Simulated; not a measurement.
One change: `N=C(F)S` becomes `N=C(F)[SiH3]`.

PBE0-D4/def2-TZVP geometries, multiplicity 1. Each molecule was computed in one conformer, which needn't be the lowest.

```csv
property,`N=C(F)S`
LUMO energy (PBE0/def2-TZVPP) / eV,-0.45
HOMO energy (ωB97M-V/def2-TZVPP) / eV,-10.16
"ideal-gas entropy at 298 K and 1 bar (rigid rotor, harmonic PBE0-D4/def2-TZVP) / J/(mol·K)",287
HOMO–LUMO gap (ωB97M-V/def2-TZVPP) / eV,11.62
HOMO energy (B3LYP/def2-TZVPP) / eV,-7.74
LUMO energy (ωB97M-V/def2-TZVPP) / eV,1.46
```

Task: What does the change do to each property? (Best estimate.)

Result: Computed: 
```tsv
property	`N=C(F)[SiH3]`	shift
LUMO energy (PBE0/def2-TZVPP) / eV	-0.87	-0.42
HOMO energy (ωB97M-V/def2-TZVPP) / eV	-10.66	-0.50
ideal-gas entropy at 298 K and 1 bar (rigid rotor, harmonic PBE0-D4/def2-TZVP) / J/(mol·K)	305	18
HOMO–LUMO gap (ωB97M-V/def2-TZVPP) / eV	11.99	0.37
HOMO energy (B3LYP/def2-TZVPP) / eV	-8.09	-0.35
LUMO energy (ωB97M-V/def2-TZVPP) / eV	1.33	-0.13
```

With PBE0 the HOMO falls by 0.34 eV and the LUMO falls by 0.42 eV, so the gap narrows by about 0.08 eV. PBE moves the HOMO by -0.10 eV and ωB97M-V by -0.50 eV. The zero-point energy changes by 39.8 kJ/mol with +6 modes.

B3LYP here is the variant with VWN-RPA as its local correlation; programs differ in this.

Positive LUMOs are unbound, so they and the gaps depend on the basis.

Wall-clock times of runs on species here (6 to 8 atoms): PBE0-D4/def2-TZVPP single point (2 runs), 1.2 to 2.2 s each; B97M-V/def2-TZVPP single point (2 runs), 2.9 to 6.5 s each; PBE0-D4/def2-TZVP relaxation (2 runs), 11 to 19 s each; PBE0-D4/def2-TZVP vibrational analysis (2 runs), 33 to 77 s each. They ran on 2 threads of Arm Neoverse V2 (where recorded). Some hosts were shared with other jobs. The program was a development build.
